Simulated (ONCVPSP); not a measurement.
Fr (Z = 87): ONCV pseudisation with PBEsol, scalar-relativistic reference atom.

```
Element                 : Fr (Z = 87)
Generator               : ONCVPSP 4.0.1
Type                    : optimised norm-conserving Vanderbilt (ONCV)
Functional              : PBEsol
Relativity              : scalar-relativistic
Frozen core             : [Xe] 4f14 5d10
Valence charge          : 9
Reference configuration : 6s2 6p6 7s0.75 7p0.25
Partial waves           : 6s+7s: rc 3.00 bohr, ncon 3, nbas 7, qcut 3.2 1/bohr, 3 projectors, debl 3.1 Ha; 6p+7p: rc 4.00 bohr, ncon 4, nbas 8, qcut 4.1 1/bohr, 2 projectors; d scattering state at 0.18 Ha: rc 4.20 bohr, ncon 4, nbas 7, qcut 2.1 1/bohr, 3 projectors, debl 1.7 Ha
Local potential         : polynomial inside 1.95 bohr (lpopt 5, dvloc0 0 Ha)
Core correction         : polynomial model core, fcfact 0.5
```

In the d channel the program set the typed energies aside and used 0.050, 1.750, 3.450 Ha.

Poles of the logarithmic derivatives, all-electron (AE) and pseudo (PS). Narrow ghost or core levels that the grid stepped over were put in at their known energies. s: poles at -1.0, 1.9 (AE) and -1.0, 1.9, 3.4 (PS) Ha. p: poles at -0.4, 1.0, 3.3 (AE) and -0.4, 1.0, 2.1, 3.9 (PS) Ha. d: poles at -2.1, 0.2, 1.6, 3.7 (AE) and 0.2, 1.6, 3.7 (PS) Ha. Test radii: s 3.04, p 4.05, d 4.27 bohr.

- Cutoffs needed: 3.5 Ha and 4.5 Ha (the cutoffs (Ha) at which the residual kinetic energy of the hardest occupied pseudo-wave falls to 1 and 0.1 mHa per electron) The cutoffs count occupied waves only; projector 3 of the s channel, the hardest unoccupied one, needs 25 Ha at the loose tolerance.
- Ghost test: no bound ghost flagged; GHOST(+) flagged for s at 93.1 eV, d at 181.2 eV
- Largest excitation error: -49 meV (all-electron minus pseudo) for 6s2 6p5 7s1 7p0, out of 4 test configurations
- rms error of d²Exc/dni dnj: 4.50 mHa without and 1.25 mHa with the model core

Cost: the ONCVPSP run behind this took 12 s of wall time on one thread (processor not recorded).
